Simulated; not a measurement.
The same group exchange along the group O, Se, Te.

Isolated molecules relaxed with PBE0-D4/def2-TZVP; ΔE leaves out vibrations. CCSD(T)/CBS adds triple-zeta CCSD(T) − MP2 to the extrapolated MP2 energy (def2 sets, frozen cores). This one scheme is used for every species. Elements past krypton have def2 core potentials. For Se, Te outer-core shells are correlated without core-valence functions, which leaves a few kJ/mol of doubt a bond. Scalar relativity is left out up to krypton. One conformer a species, not always the lowest.

(1) Order these by ΔE at CCSD(T)/CBS, lowest first. (Best estimate.)
A. `C[SiH](N)O` + `C#CN` → `NC#CO` + `C[SiH2]N`
B. `C[SiH](N)[TeH]` + `C#CN` → `NC#C[TeH]` + `C[SiH2]N`
C. `C[SiH](N)[SeH]` + `C#CN` → `NC#C[SeH]` + `C[SiH2]N`

Largest T1 diagnostic: 0.013, for `NC#C[TeH]`.

Results:

(1) B (+89.1 kJ/mol), C (+114.6 kJ/mol), A (+228.7 kJ/mol).

Wall-clock times of runs on species here: PBE0-D4/def2-TZVP vibrational analysis (6 runs), 15 s to 2.5 min each. They ran on 2 threads of various AMD EPYC, Arm Neoverse and Intel Xeon processors (where recorded). Some shared hosts; development build.
